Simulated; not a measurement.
Reactions of CH8O2Si2 (`OC[SiH2]O[SiH3]`).

Gas-phase electronic energies from the program, PBE0-D4/def2-TZVP geometries. CBS: MP2 limit from def2 TZ/QZ plus the TZ coupled-cluster correction, frozen cores. This one scheme is used for every species. For Ge outer-core shells are correlated without core-valence functions, which leaves a few kJ/mol of doubt a bond. Scalar relativity is left out up to krypton. Each species was taken in one conformer, which may not be the lowest.

Q: Order these by ΔE at CCSD(T)/CBS, lowest first. (Best estimate.)
A. `OC[SiH2]O[SiH3]` + `C[O][Zn][OH]` → `C[O][Zn][O][SiH3]` + `OC[SiH2]O`
B. `OC[SiH2]O[SiH3]` + `N[SiH2]S` → `N[SiH2]S[SiH3]` + `OC[SiH2]O`
C. `OC[SiH2]O[SiH3]` + `[NH2][AlH2]` → `[AlH2][NH][SiH2]O[SiH3]` + CH₃OH
D. `OC[SiH2]O[SiH3]` + H₂ → `C[SiH2]O[SiH3]` + H₂O
E. `OC[SiH2]O[SiH3]` + `[F][Al]([SiH3])[SH]` → `OC[SiH2][SiH3]` + `[F][Al]([SH])[O][SiH3]`
F. `OC[SiH2]O[SiH3]` → `OC[SiH2][SiH2]O`
G. `OC[SiH2]O[SiH3]` + `O=C[O][GeH3]` → `O=CO[SiH2]CO` + `[SiH3][O][GeH3]`

A: D (-32.7 kcal/mol), C (-19.9 kcal/mol), E (-7.9 kcal/mol), A (+0.6 kcal/mol), G (+6.3 kcal/mol), B (+10.8 kcal/mol), F (+29.5 kcal/mol).

Largest T1 diagnostic: 0.017, for `C[O][Zn][OH]`.

Wall-clock times of runs on species here: PBE0-D4/def2-TZVP vibrational analysis (15 runs), 0.15 s to 6.1 min each. They ran on 2 to 4 threads of various AMD EPYC, Arm Neoverse and Intel Xeon processors (where recorded), plus one NVIDIA H100 GPU for one of the runs. Some shared hosts and GPUs; development build.
